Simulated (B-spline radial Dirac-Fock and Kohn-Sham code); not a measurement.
## Electron momentum distribution of Cm⁹³⁺: Compton profiles

System: curium as Cm⁹³⁺ in the configuration [He] 2s1.

Input file task.json (cfg lists n, l and occupation; rrms is the nuclear radius in fm):

```json
{"items": [{
  "Z": 96,
  "q": 93,
  "cfg": [[1, 0, 2], [2, 0, 1]],
  "A": 247,
  "rrms": 5.8153,
  "do": ["scatter"],
  "s": [0.0, 0.09, 0.11, 0.13, 0.15, 0.18, 0.22, 0.26, 0.31, 0.38, 0.45, 0.54, 0.64, 0.76, 0.91, 1.09, 1.3, 1.55, 1.85, 2.21, 2.64, 3.15, 3.77],
  "pz": [0, 0.1, 0.15, 0.22, 0.32, 0.46, 0.68, 1.0, 1.5, 2.2, 3.2, 4.6, 6.8, 10.0, 15.0, 22.0, 32.0, 46.0, 68.0, 100.0, 150.0],
  "hv_scatter": [5000, 8047.8, 10000, 17479.3, 20000, 30000, 100000, 200000]
}]}
```

Run with: `python xray_run.py task.json out`

Method: the impulse approximation on relativistic Hartree-Fock (Dirac-Fock) wave functions, averaged over the configuration. Computed with a B-spline atomic structure program. pz is in atomic units of momentum; subshell profiles are per electron, for a selection of subshells; open shells are spread over both j values by their weights.

| pz | J total | J 1s1/2 | J 2s1/2 |
| --- | --- | --- | --- |
| 0 | 0.03754 | 0.00689 | 0.0237 |
| 1.5 | 0.03740 | 0.00689 | 0.0236 |
| 2.2 | 0.03725 | 0.00689 | 0.0235 |
| 3.2 | 0.03693 | 0.00688 | 0.0232 |
| 4.6 | 0.03630 | 0.00686 | 0.0226 |
| 6.8 | 0.03492 | 0.00682 | 0.0213 |
| 10 | 0.03222 | 0.00673 | 0.0188 |
| 15 | 0.02715 | 0.00654 | 0.0141 |
| 22 | 0.02029 | 0.00616 | 0.00797 |
| 32 | 0.01370 | 0.00547 | 0.00275 |
| 46 | 0.009548 | 0.00440 | 0.000758 |
| 68 | 0.006339 | 0.00287 | 0.000609 |
| 100 | 0.003275 | 0.00144 | 0.000393 |
| 150 | 0.001181 | 0.000522 | 0.000138 |

J(0) = 0.03754. The 2s1/2 subshell gives the largest part, 63 %.

Mean momentum ⟨p⟩ by subshell (a.u.): 1s1/2 122, 2s1/2 45.3.
